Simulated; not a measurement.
One start relaxed at several levels (unnamed code in def2-TZVP with def2 ECPs; no orbitals frozen; the program runs unrestricted): RhH, multiplicity 3.

```xyz
2

Rh    -0.0222    -0.0233    -0.8629
H      0.0222     0.0233     0.8629
```
Charge 0, spin multiplicity 3.

CCSD(T) started from a stationary point reached with PBE0/def2-TZVP with def2 ECPs. Bonds are judged by distance (1.2 times the sum of covalent radii, 1.32 for bridging hydrogen, 1.5 where pieces are held stiffly; atoms across a flat four-ring of two O, N, S or halogen bridges, and doubly bridged s-block atoms, are not joined).

The multiplicity alone is fixed; the levels may sit in different spatial states.

| level | first stationary point | lowering from it (kcal/mol) | final structure | point group | Rh–H bonds (Å) | lowest mode (cm⁻¹) | rough cost (core-s, shared machine) |
|---|---|---|---|---|---|---|---|
| PBE | minimum | 0.0 | same bonds | C∞v | 1.549 | 2050 | 20 |
| r2SCAN | minimum | 0.0 | same bonds | C∞v | 1.545 | 2072 | 40 |
| B3LYP (VWN5) | minimum | 0.0 | same bonds | C∞v | 1.560 | 1992 | 10 |
| PBE0 | minimum | 0.0 | same bonds | C∞v | 1.552 | 2019 | 20 |
| CCSD(T) | minimum | 0.0 | same bonds | C∞v | ___ | ___ | 200 (from a pre-relaxed start) |

Task: Estimate the withheld CCSD(T) entries.

Result: 
- CCSD(T), Rh–H bonds (Å): 1.548
- CCSD(T), lowest mode (cm⁻¹): 2029

No other multiplicity that converged ends lower. Spin–orbit coupling is left out, which matters for heavy atoms.
PBE: At the end point <S²> = 2.00.
r2SCAN, B3LYP (VWN5), PBE0: At the end point <S²> = 2.01.
CCSD(T): At the end point <S²> of the reference = 2.05.
CCSD(T): Frozen orbitals beyond the core potentials: 0.
